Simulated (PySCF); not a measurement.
One of the candidates below gave these computed data.

All candidates are C6H10OSi.

| technique | computed result |
| --- | --- |
| Dipole | 2.14 D [CAM-B3LYP/def2-SVPD] |
| Rotational structure | rotational constants A, B, C: 3.280, 0.689, 0.591 GHz [GFN2-xTB] |
| 13C NMR | chemical shifts (computed TMS as zero) by class: 140.1 (1 C), 131.3 (1 C), 113.0 (1 C), 101.4 (1 C), 71.1 (1 C), -4.7 (1 C) ppm [GIAO PBE0/pcSseg-1] |
| Triplet | lowest triplet excitation (Tamm–Dancoff): 3.44 eV [TDA CAM-B3LYP/def2-SVPD] |
| NMR, other nuclei | isotropic shieldings of nuclei other than C and H, by class: 301 (1 O), 419 (1 Si) ppm [GIAO PBE0/pcSseg-1] |
| UV, strongest line | among the 8 lowest singlet transitions: S6 at 7.07 eV (175 nm, f = 0.480) [TDDFT CAM-B3LYP/def2-SVPD] |
| Polarisability | 107.6 au [CAM-B3LYP/def2-SVPD] |

The electronic properties come from PySCF, for the isolated species, density fitting. Levels stand in brackets. The structure is a single GFN2-xTB conformer in the gas phase; no vibrational or solvent corrections. NMR values are class means; diastereotopic atoms form classes of their own.

Question: Which candidate is it?
A. `C=CCC(=C=O)[SiH2]C`
B. `C=CO/C=C/C(=C)[SiH3]`
C. `C=C[C@@H]1OC=C[Si@H]1C`
D. `C=C(C#C[SiH2]C)CO`
E. `CC#C[C@H]1CO[SiH2]C1`

Answer: D. It is `C=C(C#C[SiH2]C)CO`. Numbering: `[CH2:1]=[C:2]([C:3]#[C:4][SiH2:5][CH3:6])[CH2:7][OH:8]`. Its formula, C6H10OSi, gives 3 degrees of unsaturation: 0 rings and 3 π bonds in the structure found. 6 carbons fall into 6 classes; from least to most shielded: fully substituted alkene carbon [C2] (140.1 ppm), terminal =CH2 carbon [C1] (131.3 ppm), alkyne carbon [C3] (113.0 ppm), alkyne carbon [C4] (101.4 ppm), carbinol carbon (C–OH) [C7] (71.1 ppm), Si-methyl carbon [C6] (-4.7 ppm). The other shieldings belong to: 301 ppm, alcohol oxygen [O8]; 419 ppm, SiH2 silicon [Si5]. The optimised geometry has point group C1 and is an asymmetric top.

The others, at the same levels:
- `C=CCC(=C=O)[SiH2]C` fails: its computed 13C shifts are 184.7 (1 C), 150.7 (1 C), 121.2 (1 C), 34.2 (1 C), 8.8 (1 C), -1.5 (1 C) ppm, strongest line among the 8 lowest singlet transitions is S8 at 7.40 eV (168 nm, f = 0.166) (against S6 at 7.07 eV) and static isotropic polarisability is 100.1 au (against 107.6 au).
- `C=C[C@@H]1OC=C[Si@H]1C` fails: its computed 13C shifts are 171.4 (1 C), 151.5 (1 C), 112.9 (1 C), 93.5 (1 C), 78.8 (1 C), -1.8 (1 C) ppm, lowest triplet excitation (Tamm–Dancoff) is 4.11 eV (against 3.44 eV) and strongest line among the 8 lowest singlet transitions is S6 at 6.74 eV (184 nm, f = 0.159) (against S6 at 7.07 eV).
- `CC#C[C@H]1CO[SiH2]C1` fails: its computed 13C shifts are 86.1 (1 C), 85.1 (1 C), 77.2 (1 C), 31.9 (1 C), 22.0 (1 C), 4.8 (1 C) ppm, lowest triplet excitation (Tamm–Dancoff) is 5.53 eV (against 3.44 eV) and strongest line among the 8 lowest singlet transitions is S7 at 7.40 eV (168 nm, f = 0.055) (against S6 at 7.07 eV).
- `C=CO/C=C/C(=C)[SiH3]` fails: its computed 13C shifts are 157.4 (1 C), 155.7 (1 C), 142.6 (1 C), 137.0 (1 C), 123.5 (1 C), 97.6 (1 C) ppm and rotational constant A is 4.135 GHz (against 3.280 GHz).

Each candidate is one conformer, not necessarily the lowest. Dipoles, sizes and rotational constants follow the conformer. The torsions of the flexible species, by atom-mapped SMILES:
- `[CH2:1]=[C:2]([C:3]#[C:4][SiH2:5][CH3:6])[CH2:7][OH:8]`: C1–C2–C7–O8 128°, H–O8–C7–C2 50°
- `[CH2:1]=[CH:2][CH2:3][C:4](=[C:5]=[O:6])[SiH2:7][CH3:8]`: C1–C2–C3–C4 119°, C2–C3–C4–C5 103°, C3–C4–Si7–C8 80°
- `[CH2:1]=[CH:2][C@@H:3]1[O:4][CH:5]=[CH:6][Si@H:7]1[CH3:8]`: C1–C2–C3–O4 -145°
- `[CH2:1]=[CH:2][O:3]/[CH:4]=[CH:5]/[C:6](=[CH2:7])[SiH3:8]`: C1–C2–O3–C4 180°, C2–O3–C4–C5 180°, C4–C5–C6–C7 180°

The conformers of `CC#C[C@H]1CO[SiH2]C1` aren't listed.

Run times: 10 timed runs behind this (inputs of 18 atoms) took 31 s to 2.1 min of wall time each (median 71 s), on one thread of Arm Neoverse N1 or Arm Neoverse V2 (where recorded). Of these: PBE0/pcSseg-1 NMR shielding (5 runs), 31 to 73 s each; TDDFT CAM-B3LYP/def2-SVPD (4 runs), 70 s to 2.1 min each. The times give a sense of scale, and aren't a controlled comparison. Some hosts were shared with other jobs.
